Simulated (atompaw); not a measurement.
## Building the PAW (atompaw) potential for Te (PBEsol, scalar-relativistic).

atompaw 4.2.0.5 input, output lines left out:

```
Te 52
GGA-PBESOL scalarrelativistic loggrid 1500 logderivrange -14 5 476
5 5 4 0 0 0
5 1 4
0 0 0
c
c
c
v
v
c
c
v
v
c
v
2
1.30 1.00 1.10 0.65
n
n
y
-2.5
n
bloechl sinc
3 0.5 ultrasoft
```

All-electron outer shells of the reference configuration (PBEsol, scalar-relativistic, ld1.x):

```tsv
shell	level (eV)	outermost node (bohr)	outermost maximum (bohr)
3p	-803.56	0.13	0.29
3d	-560.00	–	0.24
4s	-164.15	0.38	0.70
4p	-114.23	0.38	0.74
4d	-41.59	0.36	0.81
5s	-15.15	0.91	1.80
5p	-5.97	1.00	2.17
```

(1) Is a potential produced?

## Answers

(1) No. atompaw 4.2.0.5 stopped with "atompaw: The overlap operator has at least one negative eigenvalue!": the overlap operator built from these waves and projectors is not positive definite.

The atompaw run behind this lasted 4.8 s of wall time on one thread (processor not recorded).
